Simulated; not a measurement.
Results of a calculation; reference values are marked as such.
Species: No IV. Configuration: [Rn] 5f13. Code: a radial shooting solver on a logarithmic mesh with Libxc functionals. Model: scalar-relativistic Kohn-Sham, SCAN, spin-polarised, spherical densities, finite nucleus; open shells are filled with parallel spins first (spin-orbit coupling, left out, can overturn this in heavy ions); meta-GGA in the generalised Kohn-Sham scheme; Fermi nuclear charge, rms radius 5.9 fm (estimated from 0.836 A^(1/3) + 0.57 fm).

Radial electron density D(r) = 4 pi r^2 rho(r):

```
   r/bohr * D(r) (the largest magnitude, 206, reaches the edge; | marks zero)
0.0007651 |       *
  0.00102 |          *
 0.001372 |              *
  0.00183 |                   *
 0.002441 |                        *
 0.003281 |                               *
 0.004377 |                                    *
 0.005884 |                                        *
 0.007848 |                                        *
  0.01055 |                                     *
  0.01407 |                                  *
  0.01892 |                                     *
  0.02524 |                                              *
  0.03366 |                                                      *
  0.04525 |                                                   *
  0.06036 |                                           *
  0.08115 |                                                *
   0.1082 |                                                     *
   0.1455 |                                        *
   0.1941 |                                   *
   0.2609 |                                        *
    0.348 |                         *
   0.4642 |              *
   0.6241 |              *
   0.8323 |         *
    1.119 |     *
    1.493 |  *
    2.007 |*
    2.676 *
    3.598 *
    4.799 *
```

D(r) has 5 maxima, at r = 0.00685, 0.0362, 0.103, 0.247, 0.567 bohr, and minima at 0.0145, 0.0638, 0.179, 0.503 bohr, inside which lie 1.80, 10.64, 30.34, 63.53 electrons.

Time and hardware: the run behind this needed 0.31 s (wall time) on one thread (processor not recorded).
